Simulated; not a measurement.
Reaction (redistribution): `N[SiH2]C=O` + `[SiH3]S[CH2][GeH3]` → `N[SiH2]CS[SiH3]` + `O=[CH][GeH3]`

Isolated molecules relaxed with PBE0-D4/def2-TZVP; ΔE leaves out vibrations. CCSD(T)/CBS adds triple-zeta CCSD(T) − MP2 to the extrapolated MP2 energy (def2 sets, frozen cores). DFT in def2-TZVPP. B3LYP here is the variant with VWN-RPA as its local correlation; programs differ in this. For Ge outer-core shells are correlated without core-valence functions, which leaves a few kJ/mol of doubt a bond. Scalar relativity is left out up to krypton. Each species was taken in one conformer, which may not be the lowest.

```json
{"level": "PBE-D4", "ΔE (kJ/mol)": "-10.5", "difference from CCSD(T)/CBS": "-6.3"}
{"level": "r2SCAN-D4", "ΔE (kJ/mol)": "-9.9", "difference from CCSD(T)/CBS": "-5.7"}
{"level": "PBE0-D4", "ΔE (kJ/mol)": "-8.8", "difference from CCSD(T)/CBS": "-4.6"}
{"level": "B3LYP-D4", "ΔE (kJ/mol)": "-9.2", "difference from CCSD(T)/CBS": "-5.0"}
{"level": "ωB97X-V", "ΔE (kJ/mol)": "-6.5", "difference from CCSD(T)/CBS": "-2.3"}
{"level": "ωB97M-V", "ΔE (kJ/mol)": "-7.5", "difference from CCSD(T)/CBS": "-3.3"}
{"level": "r2SCAN", "ΔE (kJ/mol)": "-9.3", "difference from CCSD(T)/CBS": "-5.1"}
{"level": "PBE0", "ΔE (kJ/mol)": "-7.7", "difference from CCSD(T)/CBS": "-3.5"}
{"level": "B3LYP", "ΔE (kJ/mol)": "-7.6", "difference from CCSD(T)/CBS": "-3.4"}
{"level": "SCS-MP2/def2-TZVPP", "ΔE (kJ/mol)": "-5.0", "difference from CCSD(T)/CBS": "-0.8"}
{"level": "CCSD(T)/def2-TZVPP", "ΔE (kJ/mol)": "-6.2", "difference from CCSD(T)/CBS": "-2.0"}
{"level": "HF/def2-QZVPP", "ΔE (kJ/mol)": "-4.2", "difference from CCSD(T)/CBS": "0.0"}
{"level": "SCS-MP2/def2-QZVPP", "ΔE (kJ/mol)": "-4.0", "difference from CCSD(T)/CBS": "0.2"}
{"level": "HF/CBS(def2)", "ΔE (kJ/mol)": "-4.2", "difference from CCSD(T)/CBS": "0.0"}
{"level": "MP2/CBS(def2)", "ΔE (kJ/mol)": "-3.5", "difference from CCSD(T)/CBS": "0.7"}
{"level": "CCSD/CBS(def2)", "ΔE (kJ/mol)": "-3.5", "difference from CCSD(T)/CBS": "0.7"}
{"level": "CCSD(T)/CBS", "ΔE (kJ/mol)": "-4.2", "difference from CCSD(T)/CBS": "0"}
```

Largest T1 diagnostic among the species: 0.014.

CCSD(T)/CBS has its own doubt, a few kJ/mol and more with outer-core shells, so smaller differences from it don't rank the levels.

Wall times of runs on species here (7 to 14 atoms): PBE-D4/def2-TZVPP single point (4 runs), 2.3 to 2.8 s each on 2 to 4 threads, plus one NVIDIA H100 GPU for one of the runs; r2SCAN-D4/def2-TZVPP single point (4 runs), 2.5 to 5.5 s each on 2 to 4 threads, plus one NVIDIA H100 GPU for one of the runs; MP2/def2-QZVPP single point (4 runs), 3.6 to 26 s each on 2 to 4 threads, plus one NVIDIA H100 GPU for one of the runs; PBE0-D4/def2-TZVP vibrational analysis (3 runs), 87 s to 3.5 min each on 2 to 4 threads. They ran on various AMD EPYC, Arm Neoverse and Intel Xeon processors (where recorded). Some hosts and some GPUs were shared with other jobs. The program was a development build.
